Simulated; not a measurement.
Reactions of C2H7BSi, SMILES `CB1C[SiH2]1`.

Calculated with an electronic-structure code (gas phase, PBE0-D4/def2-TZVP geometries, no zero-point term in ΔE). CCSD(T)/CBS adds triple-zeta CCSD(T) − MP2 to the extrapolated MP2 energy (def2 sets, frozen cores). This one scheme is used for every species. Double bonds are as drawn, so ΔE can hold a change between cis and trans. Functionals use def2-TZVPP. Elements past krypton have def2 core potentials. For Ga, Ge, I, Sn outer-core shells are correlated without core-valence functions, which leaves a few kJ/mol of doubt a bond. Scalar relativity is left out up to krypton. One conformer a species, not always the lowest.

```json
{"reaction": "`CB1C[SiH2]1` + `CCC(C)O` → `CCC(C)(C)O` + `B1C[SiH2]1`", "PBE0-D4 (kJ/mol)": "44", "PBE-D4 (kJ/mol)": "44", "B2PLYP (kJ/mol)": "42", "CCSD(T)/CBS(def2) (kJ/mol)": "34"}
{"reaction": "`CB1C[SiH2]1` + `[F][Sn]([F])([F])[I]` → `IB1C[SiH2]1` + `[CH3][Sn]([F])([F])[F]`", "PBE0-D4 (kJ/mol)": "26", "PBE-D4 (kJ/mol)": "25", "B2PLYP (kJ/mol)": "22", "CCSD(T)/CBS(def2) (kJ/mol)": "20"}
{"reaction": "`CB1C[SiH2]1` + `COC[SiH2]F` → `COB1C[SiH2]1` + `CC[SiH2]F`", "PBE0-D4 (kJ/mol)": "-176", "PBE-D4 (kJ/mol)": "-171", "B2PLYP (kJ/mol)": "-182", "CCSD(T)/CBS(def2) (kJ/mol)": "-181"}
{"reaction": "`CB1C[SiH2]1` + `O/C(Cl)=[CH]/[GaH2]` → `ClB1C[SiH2]1` + `C/C(O)=[CH]/[GaH2]`", "PBE0-D4 (kJ/mol)": "-115", "PBE-D4 (kJ/mol)": "-110", "B2PLYP (kJ/mol)": "-117", "CCSD(T)/CBS(def2) (kJ/mol)": "-117"}
{"reaction": "`CB1C[SiH2]1` + `C=NC` → `C/N=C\\B1C[SiH2]1` + CH₄", "PBE0-D4 (kJ/mol)": "-3", "PBE-D4 (kJ/mol)": "-7", "B2PLYP (kJ/mol)": "-1", "CCSD(T)/CBS(def2) (kJ/mol)": "-2"}
{"reaction": "`CB1C[SiH2]1` + `[OH][GeH]([OH])[F]` → `C[O][GeH]([OH])[F]` + `B1C[SiH2]1`", "PBE0-D4 (kJ/mol)": "109", "PBE-D4 (kJ/mol)": "106", "B2PLYP (kJ/mol)": "102", "CCSD(T)/CBS(def2) (kJ/mol)": "104"}
```

Largest T1 diagnostic: 0.014, for `COB1C[SiH2]1`.

Wall times of runs on species here (5 to 18 atoms): PBE-D4/def2-TZVPP single point (18 runs), 0.3 to 4 s each on 2 to 4 threads, plus one NVIDIA H100 GPU for one of the runs; CCSD(T)/def2-TZVPP single point (18 runs), 0.55 s to 17 min each on 2 to 4 threads, plus one NVIDIA H100 GPU for 3 of the runs. They ran on various AMD EPYC, Arm Neoverse and Intel Xeon processors (where recorded). Some hosts and some GPUs were shared, and the program was a development build.
